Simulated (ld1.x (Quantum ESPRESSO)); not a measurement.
**Pseudopotential generation for At (Z = 85): TM, Wu–Cohen, scalar-relativistic.**

Input for ld1.x (Quantum ESPRESSO) 7.5:

```
&input
   title='At', zed=85., rel=1, dft='WC', iswitch=3,
   config='[Xe] 4f14 5d10 5f-2 6s1.75 6p5.25',
   nld=4, rlderiv=2.05, eminld=-5.0, emaxld=5.0, deld=0.02
 /
 &inputp
   pseudotype=2, tm=.true., lloc=0,
   nlcc=.false.,
   file_pseudopw='At.UPF', file_wfcaegen='ae.wfc', file_wfcncgen='nc.wfc', file_beta='beta', file_chi='chi'
 /
4
6P  2  1   5.25   0.00  1.75  1.75  0.0
5D  3  2  10.00   0.00  1.00  1.00  0.0
5F  4  3  -2.00   0.05  1.90  1.90  0.0
6S  1  0   1.75   0.00  1.85  1.85  0.0
 &test
   configts(1)='5d10 6s1.75 6p5.25'
 /
```

Command:

```bash
ld1.x < At.in > At.out
```

The program printed (shortened: banner, matrices, multipoles, cross overlaps and the repeated all-electron block are left out):

```
Program LD1 v.7.5
     --------------------------- All-electron run ----------------------------

     At
     scalar relativistic calculation

     atomic number is 85.00
     dft =WC   lsd =0 sic =0 latt =0  beta=0.20 tr2=1.0E-14
     Exchange-correlation= WC
                           (   1   4  11   4   0   0   0)
     mesh =1285 r(mesh) = 100.21809 a.u. xmin = -7.00 dx = 0.01250
     1 Ry =  13.60569312 eV, c = 137.03599908

     n l     nl                  e(Ry)          e(Ha)          e(eV)
     1 0     1S 1( 2.00)     -7051.2823     -3525.6412    -95937.5831
     2 0     2S 1( 2.00)     -1278.3157      -639.1579    -17392.3712
     2 1     2P 1( 6.00)     -1086.9359      -543.4679    -14788.5163
     3 0     3S 1( 2.00)      -311.9055      -155.9528     -4243.6909
     3 1     3P 1( 6.00)      -257.6314      -128.8157     -3505.2533
     4 0     4S 1( 2.00)       -73.4717       -36.7358      -999.6333
     4 1     4P 1( 6.00)       -55.7029       -27.8515      -757.8768
     3 2     3D 1(10.00)      -204.8772      -102.4386     -2787.4960
     5 0     5S 1( 2.00)       -13.7404        -6.8702      -186.9482
     5 1     5P 1( 6.00)        -8.6139        -4.3070      -117.1983
     4 2     4D 1(10.00)       -35.9443       -17.9722      -489.0475
     4 3     4F 1(14.00)       -14.3280        -7.1640      -194.9430
     5 2     5D 1(10.00)        -2.9373        -1.4686       -39.9637
     6 0     6S 1( 1.75)        -1.4460        -0.7230       -19.6732
     6 1     6P 1( 5.25)        -0.5035        -0.2518        -6.8508

     final scf error:  4.2E-15 reached in  26 iterations

     Etot =  -45732.785266 Ry,  -22866.392633 Ha, -622226.241983 eV

     Ekin =   52282.655811 Ry,   26141.327905 Ha,  711341.770614 eV
     Encl = -114630.993799 Ry,  -57315.496899 Ha,-1559634.124007 eV
     Eh   =   17434.945403 Ry,    8717.472701 Ha,  237214.516763 eV
     Exc  =    -819.392680 Ry,    -409.696340 Ha,  -11148.405354 eV

     normalization and overlap integrals

     s(1S/1S) =  1.000000  <r> =   0.0153  <r2> =    0.0003  r(max) =   0.0093
     s(2S/2S) =  1.000000  <r> =   0.0643  <r2> =    0.0049  r(max) =   0.0541
     s(2P/2P) =  1.000000  <r> =   0.0588  <r2> =    0.0042  r(max) =   0.0454
     s(3S/3S) =  1.000000  <r> =   0.1659  <r2> =    0.0315  r(max) =   0.1526
     s(3P/3P) =  1.000000  <r> =   0.1685  <r2> =    0.0329  r(max) =   0.1545
     s(4S/4S) =  1.000000  <r> =   0.3632  <r2> =    0.1488  r(max) =   0.3438
     s(4P/4P) =  1.000000  <r> =   0.3885  <r2> =    0.1714  r(max) =   0.3614
     s(3D/3D) =  1.000000  <r> =   0.1528  <r2> =    0.0273  r(max) =   0.1249
     s(5S/5S) =  1.000000  <r> =   0.7882  <r2> =    0.6951  r(max) =   0.7370
     s(5P/5P) =  1.000000  <r> =   0.8948  <r2> =    0.9007  r(max) =   0.8145
     s(4D/4D) =  1.000000  <r> =   0.4064  <r2> =    0.1904  r(max) =   0.3706
     s(4F/4F) =  1.000000  <r> =   0.4178  <r2> =    0.2071  r(max) =   0.3270
     s(5D/5D) =  1.000000  <r> =   1.1223  <r2> =    1.4467  r(max) =   0.9703
     s(6S/6S) =  1.000000  <r> =   1.9474  <r2> =    4.2750  r(max) =   1.7029
     s(6P/6P) =  1.000000  <r> =   2.6114  <r2> =    7.8316  r(max) =   2.1594

     ------------------------ End of All-electron run ------------------------

     --------------------- Generating NC pseudopotential ---------------------

      Generating local pot.: lloc=0, matching radius rcloc =   1.8500

      Wfc   6P  rcut= 1.746  Using Troullier-Martins method

      Wfc   5D  rcut= 1.007  Using Troullier-Martins method

      Wfc   5F  rcut= 1.882  Using Troullier-Martins method

     ------------------- End of pseudopotential generation -------------------

     Computing logarithmic derivative in   2.04136
     Computing logarithmic derivative in   2.04136
     Computing the partial wave expansion
       no projector for channel:   0
     R is outside the sphere for l=    1 j= 0.00
     R is outside the sphere for l=    2 j= 0.00
     R is outside the sphere for l=    3 j= 0.00

     ---------------------- Testing the pseudopotential ----------------------

     At
     scalar relativistic calculation

     atomic number is 85.00   valence charge is 17.00
     dft =WC   lsd =0 sic =0 latt =0  beta=0.20 tr2=1.0E-14
     mesh =1285 r(mesh) = 100.21809 xmin = -7.00 dx = 0.01250

     n l     nl             e AE (Ry)        e PS (Ry)    De AE-PS (Ry)
     3 2     5D   1(10.00)       -2.93728       -2.93724       -0.00004
     1 0     6S   1( 1.75)       -1.44595       -1.44596        0.00001
     2 1     6P   1( 5.25)       -0.50353       -0.50352       -0.00001

     eps = 8.6E-15  iter = 27

     Etot =  -45732.785266 Ry,  -22866.392633 Ha, -622226.241983 eV
     Etotps =  -190.285754 Ry,     -95.142877 Ha,   -2588.969578 eV

     Ekin =      96.630070 Ry,      48.315035 Ha,    1314.719080 eV
     Encl =    -310.200856 Ry,    -155.100428 Ha,   -4220.497651 eV
     Ehrt =     161.590971 Ry,      80.795485 Ha,    2198.557160 eV
     Ecxc =     -19.109065 Ry,      -9.554532 Ha,    -259.992070 eV
     Epseu=    -119.196875 Ry,     -59.598437 Ha,   -1621.756097 eV

     ---------------------- End of pseudopotential test ----------------------
```

Generation and configuration tests took about 2.5 s on one core of a shared server CPU.
